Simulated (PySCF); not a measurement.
## Relativistic effects on the NMR shieldings of SMILES C[Se+](C)[B-](Br)(Br)Br, C2H6BBr3Se

Mapped SMILES: `[CH3:1][Se+:2]([CH3:3])[B-:4]([Br:5])([Br:6])[Br:7]` (H(Xn): hydrogen on atom n).

Calculated values (PySCF integrals, density fitting): GIAO shieldings, PBE/pcSseg-1 (x2c-TZVPall-2c with s functions decontracted on Br, x2c-TZVPall-2c with s functions decontracted on Se), no solvent, finite nuclei, structure from PBE0-D3(BJ)/def2-SVP.

Equivalent atoms are averaged.

Isotropic shieldings, SFX2C-1e:
| atoms | σ (ppm) |
| --- | --- |
| Br5/Br6/Br7 | 2233 |
| Se2 | 1531 |
| C1/C3 | 154.9 |
| B4 | 76.3 |
| H(C1)/H(C3) | 28.94 |

(1) Give the shieldings of the two-component calculation and the changes.

(2) How much does spin–orbit coupling lower the total energy, and what happens to the HOMO–LUMO gap?

Results:

(1) 
```csv
atoms,place against the nearest atom past Zn,spin change,"σ, full (ppm)"
Br5/Br6/Br7,itself,+301,2534
Se2,itself,+247,1778
C1/C3,bonded,+3.8,158.7
B4,bonded,+37.0,113.3
H(C1)/H(C3),2 bonds away,-0.03,28.91
```

Spin change: spin–orbit X2C less spin-free X2C; at a heavy nucleus it also holds the spin-dependent field terms, which shield all compounds of the element alike (a few ppm at F already). Among H and C the largest spin change is at C1/C3 (bonded): shielded by 3.8 ppm, so its chemical shift falls against a spin-free estimate.

(2) With screened-nuclear spin–orbit coupling the energy falls by 7.9 eV, nearly all of it in the cores of the heavy atoms; the gap goes from 4.79 to 4.75 eV.

Run times: of two timed runs behind this (inputs of 13 atoms), the shorter took 45 s of wall time and the longer 1.9 min, on one thread of AMD EPYC 9R45. The hosts were shared with other jobs, which can slow a run.
